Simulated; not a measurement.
Problem. The mean radii <r> (bohr) of the occupied orbitals of an atom or ion are listed with their occupations. Method: Dirac Kohn-Sham, relativistic LDA (MacDonald-Vosko exchange, VWN5 correlation), spin-unpolarised, spherical densities, finite nucleus; Fermi nuclear charge, rms radius of each element as measured or else 0.836 A^(1/3) + 0.57 fm; computed with a radial shooting solver on a logarithmic mesh with Libxc functionals.

orbital      occ.       <r>
1s1/2           2  0.009552
2s1/2           2   0.03912
2p1/2           2   0.03018
2p3/2           4   0.04385
3s1/2           2    0.1039
3p1/2           2   0.09580
3p3/2           4    0.1201
3d3/2           4    0.1022
3d5/2           6    0.1088
4s1/2           2    0.2229
4p1/2           2    0.2180
4p3/2           4    0.2623
4d3/2           4    0.2532
4d5/2           6    0.2648
4f5/2           6    0.2436
4f7/2           8    0.2490
5s1/2           2    0.4392
5p1/2           2    0.4450
5p3/2           4    0.5314
5d3/2           4    0.5590
5d5/2           6    0.5844
6s1/2           2    0.8891
6p1/2           2    0.9430
5f5/2           6    0.6666
5f7/2           8    0.6824
6p3/2           4     1.168
6d3/2           4     1.487
6d5/2           6     1.602
7s1/2           2     2.189
7p1/2    0.666667     2.713
7p3/2     1.33333     3.937

Name the element and its charge. Open shells, if any, are shared by 2j + 1.

Solution. Z = 114, flerovium, charge 0: Fl in [Rn] 5f14 6d10 7s2 7p2. The 1s radius gives Z: for a bare nucleus <r> = (2 gamma + 1)/(2Z) with gamma = sqrt(1 - (Z/c)^2), 0.009254 bohr for Z = 114, and screening makes it slightly larger (0.009552 here). The occupations add up to 114, and the charge is Z minus that.

Timing: the run behind this needed 0.23 s on one thread (processor not recorded).
